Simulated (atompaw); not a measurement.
## americium: PAW (atompaw) pseudisation with PBE, scalar-relativistic reference atom.

- Element: Am
- Generator: atompaw 4.2.0.5
- Type: PAW
- Functional: PBE
- Relativity: scalar-relativistic
- Frozen core: [Xe] 4f14 5d10
- Valence charge: 17
- Reference configuration: 5f7 6s2 6p6 6d0 7s0.5 7p0 (charge +1.5)
- Partial waves: 6s (bound): rc 2.25 bohr; 7s (bound): rc 3.00 bohr; 6p (bound): rc 2.75 bohr; 7p (bound, empty): rc 2.35 bohr; 6d (bound, empty): rc 3.00 bohr; 6d channel at 0.9 Ry: rc 3.00 bohr; 5f (bound): rc 3.00 bohr; 5f channel at 2.15 Ry: rc 0.95 bohr
- Local potential: troulliermartins scheme with l = 4 at 0 Ry, radius 2.80 bohr
- Core correction: smooth core density matched at 1.85 bohr
- Augmentation charge: besselshape compensation charge, radius 2.70 bohr; PAW radius 3.00 bohr; waves and projectors: custom rrkj gramschmidtortho

Poles of the logarithmic derivatives, all-electron (AE) and pseudo (PS). s: poles at -4.4, 1.6 (AE) and -4.4, 1.0, 4.0 (PS) Ry. p: poles at -2.2, 3.4 (AE) and -2.2, 2.9 (PS) Ry. d: poles at 0.2 (AE) and 0.2 (PS) Ry. f: poles at -0.8, 3.2 (AE) and -0.8, 3.3 (PS) Ry. Test radius 3.01 bohr.

* Cutoffs needed: 15 Ry and 25 Ry (the cutoffs (Ry, on a coarse ladder) from which the occupation-weighted sum of valence levels, in a spherical-Bessel basis at the reference potential, stays within 10 and 1 mRy of its value at 400 Ry)
* Ghost test: no extra level below or beside the all-electron valence levels (s, p, d, f tested) (spherical-Bessel basis up to 400 Ry, 20 bohr box)
* Lowest eigenvalue of the overlap operator: 0.22 (d channel)
* Overlap eigenvalues printed by atompaw (projector basis): 0.0933, 0.213, 0.795, 2.11, 2.98, 5.79, 19.5, 99.3
* Share of each valence orbital outside the PAW sphere: 6s 0 %, 7s 68 %, 6p 3 %, 7p 90 %, 6d 40 %, 5f 3 %

Cost: the atompaw run behind this took 13 s of wall time on one thread (processor not recorded).
